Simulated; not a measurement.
Rg, configuration [Rn] 5f14 6d10 7s1 (a chosen configuration; the ground configuration is not known). All-electron calculation, Dirac Kohn-Sham, PBE, spin-unpolarised, spherical densities, finite nucleus; Fermi nuclear charge, rms radius 6.05 fm (estimated from 0.836 A^(1/3) + 0.57 fm). Program: a radial shooting solver on a logarithmic mesh with Libxc functionals.

Unscreened Slater integrals over Kohn-Sham orbitals (eV). Large and small components are both included.

integral          value
F0(6d5/2,6d5/2)  12.762
F2(6d5/2,6d5/2)  6.5763
F4(6d5/2,6d5/2)  4.3312
F0(6d5/2,6d3/2)  13.355
F2(6d5/2,6d3/2)  6.8886
G2(6d5/2,6d3/2)  6.8450
G4(6d5/2,6d3/2)  4.5273
F0(6d5/2,7s1/2)  10.654
G2(6d5/2,7s1/2)  4.0526
F0(6d5/2,6p3/2)  15.042
F2(6d5/2,6p3/2)  7.1766
G1(6d5/2,6p3/2)  8.1052
G3(6d5/2,6p3/2)  5.0592
F0(6d3/2,6d3/2)  14.039
F2(6d3/2,6d3/2)  7.3222
F0(6d3/2,7s1/2)  10.958
G2(6d3/2,7s1/2)  3.6050
F0(6d3/2,6p3/2)  16.047
F2(6d3/2,6p3/2)  8.0331
G1(6d3/2,6p3/2)  9.5953
G3(6d3/2,6p3/2)  5.9853
F0(7s1/2,7s1/2)  9.5421
F0(7s1/2,6p3/2)  11.694
G1(7s1/2,6p3/2)  1.6126
F0(6p3/2,6p3/2)  19.332
F2(6p3/2,6p3/2)  10.571

The run behind this took 5.4 s (wall time) on one thread (processor not recorded).
